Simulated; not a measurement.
Question: All-electron atom: Fr3.75+ in [Xe] 4f14 5d10 6p(up 2.5, down 2.5) 6s(up 0.25, down 0) (fractional occupations, a model configuration). All-electron calculation, scalar-relativistic Kohn-Sham, PBEsol, spin-polarised, spherical densities, point nucleus. Program: a radial shooting solver on a logarithmic mesh with Libxc functionals. Some entries of the table are withheld. Estimate them.

| orbital | occ. | eigenvalue (hartree) | <r> (bohr) | <r^2> (bohr^2) |
|---|---|---|---|---|
| 1s up | 1 | -3727.410 | 0.01479 | 0.0003052 |
| 1s down | 1 | -3727.409 | 0.01479 | 0.0003052 |
| 2s up | 1 | -683.1200 | 0.06219 | 0.004596 |
| 2s down | 1 | -683.1198 | 0.06219 | 0.004596 |
| 2p up | 3 | -577.4783 | 0.05720 | 0.004006 |
| 2p down | 3 | -577.4780 | 0.05720 | 0.004006 |
| 3s up | 1 | -169.6312 | 0.1605 | 0.02947 |
| 3s down | 1 | -169.6309 | 0.1605 | 0.02947 |
| 3p up | 3 | -139.8741 | 0.1635 | 0.03104 |
| 3p down | 3 | -139.8738 | 0.1635 | 0.03104 |
| 3d up | 5 | -111.8832 | 0.1484 | 0.02576 |
| 3d down | 5 | -111.8829 | 0.1484 | 0.02576 |
| 4s up | 1 | -42.16303 | 0.3502 | 0.1383 |
| 4s down | 1 | -42.16254 | 0.3502 | 0.1383 |
| 4p up | 3 | -32.42686 | 0.3752 | 0.1598 |
| 4p down | 3 | -32.42631 | 0.3752 | 0.1598 |
| 4d up | 5 | -21.90164 | 0.3914 | 0.1765 |
| 4d down | 5 | -21.90103 | 0.3914 | 0.1765 |
| 4f up | 7 | -10.47371 | 0.3970 | 0.1862 |
| 4f down | 7 | -10.47307 | 0.3970 | 0.1862 |
| 5s up | 1 | -9.63582 | 0.7488 | 0.6269 |
| 5s down | 1 | -9.63466 | 0.7488 | 0.6268 |
| 5p up | 3 | (1) | (2) | 0.8031 |
| 5p down | 3 | (3) | (4) | 0.8027 |
| 5d up | 5 | -3.57908 | 1.024 | 1.193 |
| 5d down | 5 | -3.57589 | 1.023 | 1.191 |
| 6s up | 0.25 | -2.39185 | 1.672 | 3.112 |
| 6s down | 0 | -2.38361 | 1.673 | 3.116 |
| 6p up | 2.5 | -1.69932 | 1.997 | 4.443 |
| 6p down | 2.5 | -1.69235 | 2.000 | 4.458 |

Answer: 
(1) 5p up eigenvalue (hartree): -6.75315
(2) 5p up <r> (bohr): 0.8457
(3) 5p down eigenvalue (hartree): -6.75161
(4) 5p down <r> (bohr): 0.8455

Time and hardware: the calculation behind this needed 0.27 s on one thread (processor not recorded).
